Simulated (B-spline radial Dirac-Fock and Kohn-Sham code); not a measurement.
The computed values come from a radial finite-basis atomic code: Dirac-Fock energy differences between relaxed states, corrected for Breit and QED terms. Free neutral atoms.

Q: Order these X-ray lines by photon energy, lowest first.
A. U Kα2
B. Lr Kα1
C. Np Kα1
D. Fr Kα1
E. Bk Kβ1
F. Cf Kα2

A: D (86098.9 eV), A (94643.5 eV), C (101054.4 eV), F (109827.5 eV), E (126564.5 eV), B (130599.2 eV).
